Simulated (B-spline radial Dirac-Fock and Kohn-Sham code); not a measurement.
**X-ray scattering factor of Pa⁴⁴⁺**

System: Pa⁴⁴⁺ in the configuration [Kr] 4d10 4f1.

Method: Dirac-Fock densities. Computed with a B-spline atomic structure program. f₀ is the Fourier transform of the spherical electron density, S the Waller-Hartree incoherent function, and s = sin θ/λ. The electron scattering factor follows from the Mott-Bethe formula f_e = 0.023934 Å⁻¹·(Z − f₀)/s².

| s (Å⁻¹) | f₀ | S | f_e (Å) |
| --- | --- | --- | --- |
| 0 | 47.000 | 0.000 | – |
| 0.07 | 46.902 | 0.078 | 215.395 |
| 0.08 | 46.872 | 0.102 | 165.024 |
| 0.1 | 46.801 | 0.159 | 105.786 |
| 0.13 | 46.664 | 0.268 | 62.789 |
| 0.16 | 46.493 | 0.404 | 41.611 |
| 0.2 | 46.211 | 0.626 | 26.799 |
| 0.25 | 45.776 | 0.967 | 17.318 |
| 0.31 | 45.139 | 1.462 | 11.422 |
| 0.39 | 44.108 | 2.249 | 7.379 |
| 0.49 | 42.562 | 3.401 | 4.829 |
| 0.61 | 40.403 | 4.956 | 3.254 |
| 0.76 | 37.390 | 7.040 | 2.221 |
| 0.95 | 33.369 | 9.707 | 1.528 |
| 1.19 | 28.484 | 12.908 | 1.057 |
| 1.48 | 23.500 | 16.428 | 0.738 |
| 1.85 | 18.990 | 20.421 | 0.504 |
| 2.31 | 15.632 | 24.610 | 0.338 |
| 2.89 | 12.944 | 28.615 | 0.224 |
| 3.61 | 10.108 | 32.113 | 0.149 |
| 4.51 | 7.287 | 35.247 | 0.099 |
| 5.64 | 5.385 | 38.104 | 0.064 |
| 7.04 | 4.366 | 40.590 | 0.042 |

f₀ starts at the number of electrons, 47, and has fallen to half at s ≈ 1.48 Å⁻¹. The sum of ⟨r²⟩ over the electrons is 2.711 bohr². For an ion f_e diverges as s goes to zero, because of the net charge.
